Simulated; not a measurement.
The gradient vanishes at this geometry of ReH5 (point group Cs).

```xyz
6

Re     0.1731     0.2246     0.1570
H     -0.1218     0.0201     1.7667
H      1.5448    -0.4783    -0.4080
H     -0.2091     1.6822    -0.5132
H     -1.2763    -0.3806    -0.2283
H     -0.1107    -1.0679    -0.7744
```
Charge 0, spin multiplicity 1.

Minimum or saddle, according to r2SCAN/def2-TZVP with def2 ECPs, unrestricted?

Minimum. Modes (cm⁻¹): 230, 232, 841, 923, 937, 963 (the lowest ones). No other multiplicity that converged ends lower. At this point <S²> = 0.00. Spin–orbit coupling is left out, which matters for heavy atoms.
